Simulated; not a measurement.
C8H16I2NiO2⁺, that is NiI2(THF)2 with one electron fewer. Charge 1, multiplicity 4. Geometry r2SCAN-D4/def2-SVP, that of the neutral triplet.

Cartesian coordinates in Å:
```
Ni 1.483 -0.048 -0.431
I 1.958 -2.124 -1.802
I 2.757 1.965 0.426
O 0.451 -0.753 1.137
C 1.298 -1.273 2.202
C 0.493 -2.407 2.817
C -0.288 -2.934 1.611
C -0.671 -1.648 0.902
H 1.528 -0.439 2.881
H 2.235 -1.636 1.744
H 1.140 -3.165 3.283
H -0.195 -2.023 3.589
H 0.368 -3.534 0.958
H -1.163 -3.542 1.885
H -0.796 -1.746 -0.186
H -1.570 -1.179 1.342
O -0.186 0.747 -1.207
C -0.021 1.224 -2.574
C -0.960 2.414 -2.684
C -0.929 2.978 -1.261
C -0.942 1.713 -0.424
H -0.245 0.385 -3.248
H 1.035 1.521 -2.705
H -0.627 3.134 -3.446
H -1.979 2.083 -2.948
H 0.011 3.527 -1.085
H -1.774 3.645 -1.033
H -0.448 1.807 0.554
H -1.962 1.309 -0.292
```

In the def2 sets I takes a core potential; there is no spin–orbit coupling. LC-ωPBE has ω = 0.4 bohr⁻¹. Single mean-field runs in def2-TZVP are fitted with def2-universal-jkfit.

(1) Estimate the α-spin orbital energies around the gap (eV) with PBE-D4/def2-TZVP, BLYP-D4/def2-TZVP, r2SCAN-D4/def2-TZVP, PBE0-D4/def2-TZVP, LC-ωPBE/def2-TZVP.

Results:

(1) 
| orbital | PBE-D4/def2-TZVP | BLYP-D4/def2-TZVP | r2SCAN-D4/def2-TZVP | PBE0-D4/def2-TZVP | LC-ωPBE/def2-TZVP |
| --- | --- | --- | --- | --- | --- |
| HOMO−9 | -11.68 | -11.58 | -12.05 | -13.11 | -16.19 |
| HOMO−8 | -11.58 | -11.43 | -12.00 | -13.05 | -16.05 |
| HOMO−7 | -11.19 | -11.01 | -11.72 | -12.86 | -15.71 |
| HOMO−6 | -10.85 | -10.67 | -11.24 | -12.28 | -15.66 |
| HOMO−5 | -10.64 | -10.51 | -11.05 | -12.17 | -15.30 |
| HOMO−4 | -10.55 | -10.37 | -10.91 | -11.98 | -14.91 |
| HOMO−3 | -10.24 | -10.03 | -10.71 | -11.81 | -14.74 |
| HOMO−2 | -10.12 | -9.92 | -10.62 | -11.75 | -13.74 |
| HOMO−1 | -10.08 | -9.89 | -10.50 | -11.53 | -13.17 |
| HOMO | -9.99 | -9.79 | -10.37 | -11.41 | -13.02 |
| LUMO | -4.41 | -4.27 | -4.22 | -3.77 | -1.67 |
| LUMO+1 | -3.26 | -3.19 | -2.97 | -2.44 | -0.45 |
| LUMO+2 | -3.23 | -3.04 | -2.79 | -2.43 | -0.30 |
| LUMO+3 | -3.04 | -2.90 | -2.55 | -2.04 | 0.14 |
| LUMO+4 | -2.76 | -2.72 | -2.13 | -1.88 | 0.21 |
| LUMO+5 | -2.58 | -2.50 | -2.03 | -1.68 | 0.40 |
| β HOMO | -9.61 | -9.46 | -10.04 | -10.95 | -12.73 |
| β LUMO | -9.42 | -9.28 | -9.71 | -9.46 | -7.67 |

Wall time of the runs with 29 atoms in the input: LC-wPBE/def2-TZVP single point, 28 s; PBE0-D4/def2-TZVP single point, 31 s; BLYP-D4/def2-TZVP single point, 34 s; r2SCAN-D4/def2-TZVP single point, 55 s; PBE-D4/def2-TZVP single point, 73 s. They ran on one NVIDIA H100 GPU, with 2 threads of AMD EPYC 7R13. Launch command: `dft run in.yaml --threads 2 --pin off --events-out ev --progress --plain --max-ram 32768MiB --backend cuda --devices 0, --max-vram 18GiB`. Each time covers all that its run computed. The hosts and some GPUs were shared, so the times are rough. The program was a development build.
